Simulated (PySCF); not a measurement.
Field gradients from PBE0/pcSseg-1 densities (PySCF, non-relativistic) at GFN2-xTB geometries, isolated species, one conformer each; χzz is the principal value of largest magnitude, with Q(14N) = 0.02044 b. GFN2-xTB bond lengths can be off by several hundredths of an ångström, more for odd bonds, and the gradients follow them. The small basis limits the accuracy of the gradients.

Question: Rank these 14N sites by the size of the quadrupole coupling, smallest first.
A. N7 (hydrazine nitrogen) in `[CH2:1]=[CH:2][N:3]1[CH2:4][CH2:5][CH2:6][N:7]1[CH2:8][CH3:9]`
B. N4 (C=N nitrogen) in `[CH2:1]=[CH:2]/[CH:3]=[N:4]/[NH:5][CH2:6][CH2:7][CH2:8][CH3:9]`
C. N5 (hydrazine nitrogen) in `[CH3:1][C@H:2]1[CH2:3][CH2:4][NH:5][N:6]1[CH:7]1[CH2:8][CH2:9]1`
D. The pyridinium-type nitrogen of `CC[n+]1ccccc1`
E. The nitrile nitrogen of `C[C@@]1(F)CO[C@H](C#N)CO1`
F. The nitrile nitrogen of `C[SiH2]CCCCC#N`

Answer: D (0.692 MHz), F (4.629 MHz), E (4.874 MHz), B (5.936 MHz), C (6.421 MHz), A (7.011 MHz).

All sites together:

```
nucleus                                                                                        site  Vzz (au)     η  χzz (MHz)
    14N                                                      the nitrile nitrogen of C[SiH2]CCCCC#N    -0.964  0.03     -4.629
    14N                                               the pyridinium-type nitrogen of CC[n+]1ccccc1    -0.144  0.41     -0.692
    14N                                           the nitrile nitrogen of C[C@@]1(F)CO[C@H](C#N)CO1    -1.015  0.13     -4.874
    14N         N4 (C=N nitrogen) in [CH2:1]=[CH:2]/[CH:3]=[N:4]/[NH:5][CH2:6][CH2:7][CH2:8][CH3:9]    -1.236  0.09     -5.936
    14N    N7 (hydrazine nitrogen) in [CH2:1]=[CH:2][N:3]1[CH2:4][CH2:5][CH2:6][N:7]1[CH2:8][CH3:9]    -1.460  0.41     -7.011
    14N  N5 (hydrazine nitrogen) in [CH3:1][C@H:2]1[CH2:3][CH2:4][NH:5][N:6]1[CH:7]1[CH2:8][CH2:9]1    -1.337  0.40     -6.421
```

Time and hardware: 6 timed runs behind this (PBE0/pcSseg-1 NMR shielding; inputs of 18 to 23 atoms) took 28 to 68 s of wall time each (median 42 s), on one thread of various AMD EPYC and Arm Neoverse processors (where recorded). Some hosts were shared, so the times are rough.
